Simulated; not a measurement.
Someone proposes this structure and relaxes it. [Ge5]+, start arrangement: square pyramid.

```xyz
5

Ge     1.6937     0.0000    -0.3401
Ge     0.0000     1.6937    -0.3401
Ge    -1.6937     0.0000    -0.3401
Ge     0.0000    -1.6937    -0.3401
Ge     0.0000     0.0000     1.3605
```
Charge +1, spin multiplicity 2.

Q: What does the optimisation end at, by PBE0-D3(BJ)/def2-TZVP, unrestricted as run?

A: After 5 energy evaluations the energy has fallen by 53.1 kJ/mol and the network of the start is kept, and the end is three-dimensional, 8 bonds (4 Ge with 3 neighbours, 1 Ge with 4 neighbours). The end point (C4v): first-order saddle, 121i cm⁻¹. The lowest imaginary mode moves mainly Ge1, Ge2, Ge3, Ge4. The symmetry of the start probably held the run here.
Displaced along the imaginary mode, the structure relaxes by a further 60.8 kJ/mol and now the atoms rearrange to a network that is three-dimensional, 6 bonds (3 Ge with 2 neighbours, 2 Ge with 3 neighbours). No longer counted as bonds: Ge2–Ge5 (2.56 → 3.14 Å), Ge4–Ge5 (2.56 → 3.14 Å). The end point (C2v): minimum.

Final geometry:
```xyz
5

Ge     1.6470     0.0000     0.0275
Ge     0.0000     1.6622    -0.9070
Ge    -1.6470     0.0000     0.0275
Ge     0.0000    -1.6622    -0.9070
Ge     0.0000     0.0000     1.7591
```

At the end point <S²> = 0.77. The multiplicity was held at 2; other spin states were not compared, and one may lie lower. Bonds are judged by distance (1.2 times the sum of covalent radii, 1.32 for bridging hydrogen, 1.5 where pieces are held stiffly; atoms across a flat four-ring of two O, N, S or halogen bridges, and doubly bridged s-block atoms, are not joined).
